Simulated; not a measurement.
Abstraction of H: SiH(CH3)(NH2)2 + GeH3(NH) → Si(CH3)(NH2)2 + GeH3(NH2)

Species: SiH(CH3)(NH2)2, singlet; GeH3(NH), doublet; Si(CH3)(NH2)2, doublet; GeH3(NH2), singlet. A radical takes H: the energy is the difference in strength between the Si–H bond broken and the N–H bond made.

Shapes, held fixed at every level: PBE0-D4/def2-TZVP. Flexible molecules stand in one conformer, not always the lowest. Programs: an electronic-structure code. The zero-point and thermal change to 298 K, harmonic and unscaled (PBE0-D4/def2-TZVP), is +12.4 kJ/mol.

| level | kind | ΔH(298 K) (kJ/mol) | less CCSD(T)/def2-TZVPP |
| --- | --- | --- | --- |
| HF/def2-TZVPP | Hartree–Fock | -7.6 | +42.9 |
| PBE-D4/def2-TZVPP | GGA | -68.5 | -18.0 |
| r2SCAN0-D4/def2-TZVPP | global hybrid | -49.9 | +0.6 |
| B2PLYP/def2-TZVPP | double hybrid | -54.0 | -3.5 |
| CCSD(T)/def2-SVP | coupled cluster or CI | -48.2 | +2.3 |
| CCSD/def2-SVP | coupled cluster or CI | -45.0 | +5.5 |
| CCSD/def2-TZVPP | coupled cluster or CI | -45.5 | +5.0 |
| CCSD(T)/def2-TZVPP | coupled cluster or CI | -50.5 | 0.0 |

The highest level, CCSD(T)/def2-TZVPP, gives ΔH(298 K) = -50.5 kJ/mol; the levels span -68.5 to -7.6. The column of differences is taken from that level and isn't an error. No measured value is set beside it here. Open shells run unrestricted unless RO is named. Relativity is left out for Ge unless named. Correlated rows may include outer-core shells of Ge, which these sets cover unevenly.

Time and hardware: 24 timed runs behind this (inputs of 6 to 12 atoms) needed 1.2 s to 16 min of wall time each (median 6.5 s), on 2 to 4 threads of Arm Neoverse V2 (where recorded), plus one NVIDIA H100 GPU for one of the runs. Some hosts and some GPUs were shared, and the program was a development build.
